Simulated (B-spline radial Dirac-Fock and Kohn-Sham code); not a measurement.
# EELS cross sections of the Pa N7 edge

System: atomic protactinium, [Rn] 5f2 6d1 7s2. These are calculated numbers from a radial B-spline solver; the model is the first Born approximation with generalised oscillator strengths from a Dirac-Hartree-Slater potential (longitudinal and transverse terms; continuum final states only, so no white lines or fine structure). The edge is taken at 360.0 eV (tabulated value).

Generalised oscillator strength df/dE of the whole subshell in 10⁻³ per eV, against momentum transfer:

```tsv
q (1/a₀)	1 eV above	3 eV above	30 eV above	150 eV above
0.0400	0.870	0.846	1.48	20.8
0.0527	0.870	0.846	1.48	20.8
0.0695	0.870	0.847	1.48	20.8
0.0916	0.870	0.847	1.48	20.8
0.121	0.871	0.848	1.48	20.8
0.159	0.871	0.850	1.49	20.8
0.210	0.872	0.853	1.50	20.8
0.277	0.874	0.859	1.51	20.7
0.365	0.877	0.868	1.53	20.6
0.481	0.882	0.884	1.56	20.4
0.634	0.890	0.910	1.62	20.2
0.836	0.903	0.952	1.73	19.7
1.10	0.920	1.02	1.89	18.9
1.45	0.936	1.11	2.14	17.6
1.91	0.936	1.20	2.47	15.5
2.52	0.883	1.25	2.80	12.6
3.33	0.739	1.16	2.88	9.04
4.39	0.532	0.890	2.40	5.46
5.78	0.375	0.572	1.46	2.70
7.62	0.279	0.343	0.661	1.12
10.0	0.147	0.165	0.262	0.450
13.2	0.0444	0.0516	0.0878	0.157
17.5	0.0202	0.0227	0.0356	0.0534
23.0	0.00635	0.00733	0.0123	0.0168
30.3	0.000725	0.000968	0.00217	0.00290
40.0	9.38e-05	0.000121	0.000259	0.000343
```

As q goes to zero the values tend to the optical oscillator strength. At 150 eV above the edge the largest value on this grid is at q = 0.0400 per a₀; a free electron at rest would take up the loss of 510 eV at q = 6.12 per a₀, where the Bethe ridge forms once the loss is well above the edge energy.
